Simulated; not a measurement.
The same ligand exchange along the group B, Al, Ga, In.

Computed with an electronic-structure code on PBE0-D4/def2-TZVP structures; ΔE is electronic, products minus reactants. CCSD(T)/CBS is the MP2 limit (def2-TZVPP, def2-QZVPP) plus CCSD(T) − MP2 in def2-TZVPP, frozen cores. This one scheme is used for every species. DFT in def2-TZVPP. B3LYP here is the variant with VWN-RPA as its local correlation; programs differ in this. Elements past krypton have def2 core potentials. For Ga, In outer-core shells are correlated without core-valence functions, which leaves a few kJ/mol of doubt a bond. Scalar relativity is left out up to krypton. One conformer a species, not always the lowest.

```tsv
reaction	r2SCAN-D4 (kcal/mol)	B3LYP-D4 (kcal/mol)	B2PLYP (kcal/mol)	ωB97M-V (kcal/mol)	CCSD(T)/CBS(def2) (kcal/mol)
`COB(F)F` + `N=C=O` → `O=C=NB(F)F` + CH₃OH	8.9	8.7	8.9	9.0	9.1
`C[O][Al]([F])[F]` + `N=C=O` → `O=C=[N][Al]([F])[F]` + CH₃OH	-1.5	-1.5	-1.6	-1.9	-2.1
`C[O][Ga]([F])[F]` + `N=C=O` → `O=C=[N][Ga]([F])[F]` + CH₃OH	-3.9	-4.3	-4.5	-5.1	-5.2
`C[O][In]([F])[F]` + `N=C=O` → `O=C=[N][In]([F])[F]` + CH₃OH	-6.6	-7.0	-7.7	-8.5	-8.6
```

Largest T1 diagnostic: 0.018, for `N=C=O`.

Wall times of runs on species here: CCSD(T)/def2-TZVPP single point (10 runs), 3.2 s to 4.8 min each. They ran on 2 to 4 threads of Arm Neoverse V1 (where recorded), plus one NVIDIA H100 GPU for one of the runs. Some shared hosts and GPUs; development build.
